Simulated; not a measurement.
Species: Lu. Configuration: [Xe] 4f14 5d0.5 6s2 6p0.5 (fractional occupations, a model configuration). Calculated with a radial shooting solver on a logarithmic mesh with Libxc functionals: Dirac Kohn-Sham, PBEsol, spin-unpolarised, spherical densities, finite nucleus; open shells are shared between the two j in proportion to 2j + 1; Fermi nuclear charge, rms radius 5.37 fm.

Spin-orbit splittings of the eigenvalues, e(l+1/2) - e(l-1/2), with zeta = 2 splitting/(2l+1) and mean radii in bohr:

shell  occ.  splitting (eV)  zeta (eV)  <r> j=l-1/2  <r> j=l+1/2
2p        6            1117      744.5      0.06742      0.07503
3p        6           238.2      158.8       0.2021       0.2163
3d       10           52.02      20.81       0.1899       0.1943
4p        6           54.27      36.18       0.4851       0.5178
4d       10           9.908      3.963       0.5410       0.5526
4f       14           1.524     0.4354       0.7151       0.7311
5p        6           6.940      4.627        1.313        1.426
5d      0.5          0.3640     0.1456        2.616        2.751
6p      0.5          0.3840     0.2560        4.763        5.197

Cost: the calculation behind this took 0.22 s of wall time on one thread (processor not recorded).
